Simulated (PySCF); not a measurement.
Trends in electronic spectra. Computed, not measured: TDDFT CAM-B3LYP/def2-SVPD, vertical, gas phase, core orbitals frozen in the response in PySCF. Geometries: GFN2-xTB; one conformer of each isolated species. Triplets are in the Tamm–Dancoff approximation. 'Strongest' means the level of largest summed f among the lowest 8 singlets; it needn't be the same kind of state in each. Ions are computed without counter-ions or solvent.

Question: Rank by computed HOMO energy, highest first.
A. `[SiH2]([SiH2][SiH3])[Si@H](F)C#C`
B. `C=C[Si]1(F)[SiH2][SiH2][SiH2]1`
C. `C1[C@H](CC)C[Si@H]1O`
D. `C[SiH]1CCOCC1`
E. `CC[SiH2]C(=O)CC`
F. `C#C[SiH2][Si](F)([SiH3])[SiH3]`
G. `C[N+]#CCC=O`
H. `C#CC(=O)O[C@H](F)CC`

Answer: E (-8.14 eV), B (-8.39 eV), D (-8.68 eV), C (-8.88 eV), F (-9.11 eV), A (-9.41 eV), H (-10.13 eV), G (-14.17 eV).

```tsv
SMILES	HOMO (eV)	gap (eV)	f (strongest)	strongest (eV)	LUMO (eV)	S1 mainly
CC[SiH2]C(=O)CC	-8.14	8.29	0.11	7.47	0.15	H→L (96%)
C=C[Si]1(F)[SiH2][SiH2][SiH2]1	-8.39	7.58	0.56	5.98	-0.81	H→L (95%)
C[SiH]1CCOCC1	-8.68	10.03	0.06	7.74	1.35	H→L+1 (76%)
CC[C@H]1C[Si@H](O)C1	-8.88	9.78	0.09	7.61	0.90	H→L (83%)
C#C[SiH2][Si](F)([SiH3])[SiH3]	-9.11	8.70	0.04	6.33	-0.40	H→L (90%)
C#C[Si@@H](F)[SiH2][SiH2][SiH3]	-9.41	9.24	0.16	7.16	-0.16	H→L (62%)
C#CC(=O)O[C@H](F)CC	-10.13	9.49	0.08	6.14	-0.64	H→L (96%)
C[N+]#CCC=O	-14.17	9.02	0.11	5.89	-5.14	H→L+2 (81%)
```

H and L stand for HOMO and LUMO.

- `CC[SiH2]C(=O)CC`: Löwdin shares by element: HOMO oxygen 47%, carbon 29% or more, silicon 13%; LUMO carbon 43% or more, oxygen 31%, silicon 12%.
- `C=C[Si]1(F)[SiH2][SiH2][SiH2]1`: Löwdin shares by element: HOMO silicon 67% (atoms not listed hold the other 33%); LUMO silicon 75% (atoms not listed hold the other 25%).
- `C[SiH]1CCOCC1`: Löwdin shares by element: HOMO oxygen 49%, carbon 27% or more (atoms not listed hold the other 24%); LUMO silicon 25%, carbon 17% or more, hydrogen 15% or more (atoms not listed hold the other 43%).
- `CC[C@H]1C[Si@H](O)C1`: Löwdin shares by element: HOMO carbon 51% or more, silicon 19%, oxygen 12% (atoms not listed hold the other 18%); LUMO oxygen 30%, silicon 27%, hydrogen 18% or more (atoms not listed hold the other 25%).
- `C#C[SiH2][Si](F)([SiH3])[SiH3]`: Löwdin shares by element: HOMO silicon 37% or more, carbon 34% (atoms not listed hold the other 29%); LUMO silicon 71% (atoms not listed hold the other 29%).
- `C#C[Si@@H](F)[SiH2][SiH2][SiH3]`: Löwdin shares by element: HOMO silicon 37% or more, carbon 34% (atoms not listed hold the other 29%); LUMO silicon 42% or more, carbon 25% (atoms not listed hold the other 32%).
- `C#CC(=O)O[C@H](F)CC`: Löwdin shares by element: HOMO carbon 52% or more, oxygen 40%; LUMO carbon 63% or more, oxygen 21% or more (atoms not listed hold the other 16%).
- `C[N+]#CCC=O`: Löwdin shares by element: HOMO oxygen 59%, carbon 27% or more, hydrogen 8% or more; LUMO carbon 53% or more, nitrogen 30% (atoms not listed hold the other 17%).

Timing: 8 timed runs behind this (TDDFT CAM-B3LYP/def2-SVPD; inputs of 12 to 19 atoms) needed 23 s to 2.1 min of wall time each (median 42 s), on one thread of various AMD EPYC, Arm Neoverse and Intel Xeon processors (where recorded). Some hosts were shared with other jobs, which can slow a run.
